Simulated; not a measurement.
Values are calculated unless marked as measured or tabulated.
Se4+, 30 electrons, occupied as [Ar] 3d10 4s2.

Level of theory: Dirac Kohn-Sham, PBEsol, spin-unpolarised, spherical densities, point nucleus (a radial shooting solver on a logarithmic mesh with Libxc functionals).

Energy parts (eV):
total: -65977.126
kinetic: 67557.668
electron-nucleus: -157813.264
Hartree: 26586.244
exchange-correlation: -2307.774

Orbitals (lengths in bohr, moments of r in powers of bohr; r(max) is where P^2 peaks):
orbital  occ.  eigenvalue (eV)   r(max)
1s1/2       2        -12544.08  0.02881
2s1/2       2        -1657.191   0.1646
2p1/2       2        -1492.496   0.1296
2p3/2       4        -1450.769   0.1327
3s1/2       2        -264.4393   0.5025
3p1/2       2        -208.0809   0.4946
3p3/2       4        -202.1906   0.5032
3d3/2       4        -104.8412   0.4500
3d5/2       6        -103.9356   0.4527
4s1/2       2         -61.7404    1.420

The highest occupied level is 4s1/2 at -61.740 eV. Summed over all electrons, <r^2> = 14.03 bohr^2, which gives a Langevin (diamagnetic) susceptibility term of -11.1 x 10^-6 cm^3/mol.

The run behind this took 0.09 s of wall time on one thread (processor not recorded).
